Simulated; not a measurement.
Initial-state core-level shifts of the astatine ion At+ when its valence configuration changes from [Hg] 6p4. Calculated with a radial shooting solver on a logarithmic mesh with Libxc functionals: Dirac Kohn-Sham, PBE, spin-unpolarised, spherical densities, finite nucleus; open shells fill j = l - 1/2 first; Fermi nuclear charge, rms radius 5.5391 fm. Shifts are changes of the shell-averaged eigenvalues in eV (positive: less bound); the change of the density at the nucleus, which sets a Mossbauer isomer shift, is in e/bohr^3, on a base of 3.504e+06.

| valence | 3s | 3p | 4d | 5s | density at nucleus |
|---|---|---|---|---|---|
| [Xe] 4f14 5d8 6s2 6p6 | -14.375 | -14.369 | -13.958 | -12.609 | +254.9 |
| [Xe] 4f13 5d10 6s2 6p5 | -27.221 | -27.152 | -21.927 | -11.509 | +438.2 |
| [Xe] 4f14 5d9.5 6s2 6p4.5 | -3.569 | -3.568 | -3.477 | -3.172 | +62.7 |
| [Xe] 4f13 5d9.5 6s2 6p5.5 | -30.892 | -30.822 | -25.481 | -14.705 | +503.7 |
| [Xe] 4f13.5 5d10 6s2 6p4.5 | -13.499 | -13.466 | -10.907 | -5.743 | +217.1 |
| [Xe] 4f14 5d10 6s1 6p5 | -2.017 | -2.016 | -2.011 | -1.980 | -462.7 |
| [Xe] 4f14 5d10 6p6 | -3.971 | -3.969 | -3.958 | -3.895 | -949.7 |

Timing: 8 timed runs behind this took 0.18 to 0.19 s of wall time each (median 0.18 s), on one thread (processor not recorded).
